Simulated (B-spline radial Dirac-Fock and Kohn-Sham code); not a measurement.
The computed values come from a B-spline atomic structure program: Dirac-Fock orbitals of the configuration average with a finite nucleus.

Question: This computed X-ray form factor belongs to an atom or ion in its tabulated ground configuration. Which?

```tsv
sin θ/λ (Å⁻¹)	f₀
0.5	15.478
0.6	15.257
1	14.078
1.2	13.361
1.6	11.822
1.8	11.055
3	7.464
5	4.838
6	3.930
```

Answer: Ta⁵⁷⁺, with 16 electrons in [Ne] 3s2 3p4. f₀ tends to the number of electrons as s goes to zero, which the first rows give only roughly, and the rate of fall reflects the nuclear charge, 73.

Question: This computed X-ray form factor belongs to an atom or ion in its tabulated ground configuration. Which?

```
sin θ/λ (Å⁻¹)      f₀
          0.1  71.674
         0.27  64.478
         0.33  61.098
         0.49  51.907
         0.74  40.273
          1.1  29.212
         1.64  19.296
         3.66   8.538
         5.47   5.046
```

Answer: At¹²⁺, with 73 electrons in [Xe] 4f14 5d5. f₀ tends to the number of electrons as s goes to zero, which the first rows give only roughly, and the rate of fall reflects the nuclear charge, 85.

Question: This computed X-ray form factor belongs to an atom or ion in its tabulated ground configuration. Which?

| sin θ/λ (Å⁻¹) | f₀ |
| --- | --- |
| 0.08 | 11.996 |
| 0.19 | 11.979 |
| 0.24 | 11.967 |
| 0.3 | 11.949 |
| 0.69 | 11.735 |
| 0.85 | 11.603 |
| 2 | 10.126 |
| 3.05 | 8.502 |
| 5.76 | 5.308 |

Answer: Ac⁷⁷⁺, with 12 electrons in [Ne] 3s2. f₀ tends to the number of electrons as s goes to zero, which the first rows give only roughly, and the rate of fall reflects the nuclear charge, 89.

Question: This computed X-ray form factor belongs to an atom or ion in its tabulated ground configuration. Which?

| sin θ/λ (Å⁻¹) | f₀ |
| --- | --- |
| 0.1 | 36.652 |
| 0.25 | 31.209 |
| 0.5 | 22.397 |
| 1.1 | 12.108 |
| 1.2 | 10.898 |
| 1.4 | 8.924 |
| 1.6 | 7.527 |
| 2.5 | 4.940 |
| 3 | 4.124 |

Answer: Tc⁵⁺, with 38 electrons in [Kr] 4d2. f₀ tends to the number of electrons as s goes to zero, which the first rows give only roughly, and the rate of fall reflects the nuclear charge, 43.
